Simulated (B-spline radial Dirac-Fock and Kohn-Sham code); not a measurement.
Ionisation of each subshell: Sg⁶⁹⁺

System: Sg⁶⁹⁺, configuration 1s2 2s2 2p6 3s2 3p6 3d10 4s2 4p6 4d1 (predicted ground configuration); nuclear rms radius 5.9666 fm (A = 269).

Method: ΔSCF Dirac-Fock with Breit, self-energy and vacuum polarisation, finite nucleus, configuration average. Computed with an atomic code on a B-spline grid. Correlation energy is missing from these numbers. Energies are counted from the vacuum level.

All terms are in eV, carry their sign (relaxation lowers the binding energy) and add up to the binding energy; ⟨r⟩ is the mean radius of the orbital in the initial state.

```
subshell  −ε (Koopmans)  relaxation    Gaunt  retardation      QED  binding energy  ⟨r⟩ (bohr)
       K       170557.7      -75.57  -891.86        87.74  -429.48        169248.5       0.011
      L1        37521.5      -28.82  -120.87        10.30   -78.78         37303.3       0.045
      L2        36511.5      -35.47  -196.46        15.32   -12.95         36281.9       0.035
      L3        28518.9      -26.46  -113.54        29.01   -11.62         28396.3       0.047
      M1        13076.8       -6.83   -28.27         2.78   -18.73         13025.8       0.116
      M2        12622.8       -8.08   -43.85         2.93    -3.69         12570.1       0.108
      M3        10634.9       -5.70   -25.34         6.73    -3.58         10607.0       0.128
      M4         9960.8       -7.86   -19.35         1.97     1.01          9936.6       0.110
      M5         9596.4       -6.98   -14.08         2.18     0.19          9577.7       0.115
      N1         6223.7       -0.95    -9.77         1.11    -6.26          6207.9       0.234
      N2         6003.2       -1.14   -14.52         1.09    -1.19          5987.5       0.228
      N3         5324.9       -0.80    -8.56         2.51    -1.25          5316.8       0.258
    N4,5         4963.2       -0.88    -5.19         0.96     0.13          4958.2       0.252
```

For the deepest level, K (1s), the Breit terms make up -0.475 % of the binding energy, QED -0.254 % and orbital relaxation -0.045 %.

Going to the tabulated ground configuration of the next ion removes an electron from N4,5 (4d), computed at 4958.2 eV. NIST lists 5030 ± 50 eV as the ionisation energy of this species (theoretical), +71.81 eV from the computed value. Where a p, d or f shell is open in either ion the computed value averages over both j values and all terms, while the table refers to the lowest levels; that difference holds spin-orbit splitting (largest in heavy or highly charged ions), term energies where several electrons share open shells, and correlation, and it can reach 10 % or more.
